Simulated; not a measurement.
All-electron atom: Hg4+ in [Xe] 4f14 5d8.

All-electron calculation, Dirac Kohn-Sham, PBE, spin-unpolarised, spherical densities, finite nucleus; open shells fill j = l - 1/2 first; Fermi nuclear charge, rms radius 5.4648 fm. Program: a radial shooting solver on a logarithmic mesh with Libxc functionals.

Energy parts (eV):
part                       energy
total                  -534790.85
kinetic                 616528.14
electron-nucleus      -1345016.21
Hartree                 203819.86
exchange-correlation    -10122.64

Orbitals (lengths in bohr, moments of r in powers of bohr; r(90%) holds 90 % of the orbital's charge):
\begin{tabular}{lrrrrrr}
orbital & occ. & eigenvalue (eV) & r(90%) & <r> & <1/r> & <r^2> \\ \hline
1s1/2 & 2 & -83047.19 & 0.0304 & 0.01659 & 97.50 & 0.0003810 \\
2s1/2 & 2 & -14749.57 & 0.109 & 0.06926 & 24.02 & 0.005741 \\
2p1/2 & 2 & -14158.01 & 0.0950 & 0.05692 & 23.98 & 0.004054 \\
2p3/2 & 4 & -12210.44 & 0.107 & 0.06560 & 19.41 & 0.005240 \\
3s1/2 & 2 & -3538.608 & 0.265 & 0.1801 & 8.814 & 0.03725 \\
3p1/2 & 2 & -3271.105 & 0.257 & 0.1704 & 8.729 & 0.03392 \\
3p3/2 & 4 & -2839.711 & 0.279 & 0.1863 & 7.537 & 0.04031 \\
3d3/2 & 4 & -2395.189 & 0.252 & 0.1621 & 7.436 & 0.03086 \\
3d5/2 & 6 & -2302.745 & 0.258 & 0.1670 & 7.166 & 0.03259 \\
4s1/2 & 2 & -817.6062 & 0.573 & 0.3991 & 3.734 & 0.1800 \\
4p1/2 & 2 & -702.7050 & 0.583 & 0.4011 & 3.625 & 0.1832 \\
4p3/2 & 4 & -598.5311 & 0.631 & 0.4353 & 3.212 & 0.2154 \\
4d3/2 & 4 & -410.3460 & 0.660 & 0.4424 & 3.011 & 0.2263 \\
4d5/2 & 6 & -390.9187 & 0.676 & 0.4535 & 2.917 & 0.2376 \\
5s1/2 & 2 & -168.0148 & 1.28 & 0.8986 & 1.530 & 0.9048 \\
4f5/2 & 6 & -148.7543 & 0.766 & 0.4787 & 2.555 & 0.2764 \\
4f7/2 & 8 & -144.5558 & 0.776 & 0.4854 & 2.518 & 0.2841 \\
5p1/2 & 2 & -129.8391 & 1.39 & 0.9637 & 1.408 & 1.047 \\
5p3/2 & 4 & -111.1769 & 1.52 & 1.054 & 1.260 & 1.251 \\
5d3/2 & 4 & -58.3900 & 1.97 & 1.318 & 0.9885 & 1.995 \\
5d5/2 & 4 & -56.1714 & 2.03 & 1.357 & 0.9568 & 2.113 \\
6s1/2 & 0 & -45.6608 & 3.00 & 2.116 & 0.6104 & 4.984 \\
6p1/2 & 0 & -36.2932 & 3.41 & 2.397 & 0.5344 & 6.401 \\
6p3/2 & 0 & -33.4211 & 3.66 & 2.579 & 0.4931 & 7.401 \\
\end{tabular}

The highest occupied level is 5d5/2 at -56.171 eV. For comparison, the ionisation energy in NIST's Atomic Spectra Database is 61.2 eV (measured). In exact Kohn-Sham theory the highest level is minus the ionisation energy, but local and semilocal functionals leave it too shallow, through self-interaction and a potential that decays too fast; potentials with the right tail come closer.

Beside tabulated values, note that spin-unpolarised runs miss the spin-polarisation part of the exchange energy of open shells.

The run behind this took 0.22 s (wall time) on one thread (processor not recorded).
